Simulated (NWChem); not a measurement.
|  | SMILES | formula | geometry optimised at |
|---|---|---|---|
| A | [SbH3] | SbH3 | PBE0-D3(BJ)/def2-TZVP |
| B | [Ga]([OH])([CH3])[OH] | CH5GaO2 | PBE0/def2-SVP |
| C | [CH3][Bi]([OH])[OH] | CH5BiO2 | PBE0/def2-SVP |
| D | OB(C)O | CH5BO2 | PBE0/def2-SVP |

Rank by lowest singlet excitation energy, lowest first, as NWChem gives it at PBE/def2-SVPD, TDA; def2 core potentials past Kr. Flexible species stand in one conformer each, which need not be the lowest.

C (5.05 eV), B (5.62 eV), A (6.12 eV), D (6.78 eV)
